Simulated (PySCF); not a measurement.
An unknown gives this computed stick spectrum. Computed with PySCF, TDDFT wB97X-D/def2-SVPD, vertical, gas phase, core orbitals frozen in the response. Geometries: GFN2-xTB, one conformer each.

| state | E (eV) | λ (nm) | f |
| --- | --- | --- | --- |
| S1 | 6.29 | 197.2 | 0.050 |
| S2 | 6.35 | 195.2 | 0.226 |
| S3 | 6.83 | 181.4 | 0.028 |
| S4 | 7.23 | 171.5 | 0.029 |
| S5 | 7.27 | 170.7 | 0.0030 |
| S6 | 7.33 | 169.2 | 0.0034 |
| S7 | 7.68 | 161.5 | 0.013 |
| S8 | 7.71 | 160.7 | 0.036 |

Triplets computed (Tamm–Dancoff): 5.02, 6.18, 6.45 eV.

Orbital energies (eV): HOMO-3 -10.64, HOMO-2 -10.27, HOMO-1 -9.87, HOMO -8.65, LUMO 1.77, LUMO+1 2.03, LUMO+2 2.29.

Question: Which structure fits?
A. `CO[SiH2][C@H]1C[SiH2]1`
B. `C=N[C@H]1CC[SiH2]O1`
C. `C=CCNC(=O)[SiH3]`
D. `O=CN1CCC[SiH2]1`

Answer: A. Its S1, at 6.29 eV, is the highest among the candidates; the nearest of the others has S1 at 5.61 eV. S1 is HOMO→LUMO (38%), HOMO→LUMO+1 (35%), HOMO→LUMO+2 (21%). Löwdin shares by element: HOMO carbon 50% or more, silicon 34% (atoms not listed hold the other 16%); LUMO silicon 36% or more, carbon 21% or more, hydrogen 11% or more (atoms not listed hold the other 32%). At the same level the other candidates give, for their lowest levels:
- `C=CCNC(=O)[SiH3]`: 4.90 eV (f 0.003); 6.62 eV (f 0.189); 6.75 eV (f 0.075); 7.08 eV (f 0.079); 7.19 eV (f 0.185); T1 4.33 eV; HOMO -8.90, LUMO 1.41 eV
- `C=N[C@H]1CC[SiH2]O1`: 5.07 eV (f 0.001); 7.25 eV (f 0.002); 7.60 eV (f 0.006); 7.66 eV (f 0.189); 7.69 eV (f 0.003); T1 4.34 eV; HOMO -9.27, LUMO 1.49 eV
- `O=CN1CCC[SiH2]1`: 5.61 eV (f 0.001); 6.77 eV (f 0.150); 7.11 eV (f 0.011); 7.31 eV (f 0.007); 7.73 eV (f 0.025); T1 5.14 eV; HOMO -9.27, LUMO 1.96 eV

The values belong to the conformer `[CH3:1][O:2][SiH2:3][C@H:4]1[CH2:5][SiH2:6]1`: C1–O2–Si3–C4 179°, O2–Si3–C4–C5 -173°.

Cost: 4 timed runs behind this (TDDFT wB97X-D/def2-SVPD; inputs of 16 atoms) needed 40 to 94 s of wall time each, on one thread of various Arm Neoverse and Intel Xeon processors. The hosts were shared, so the times are rough.
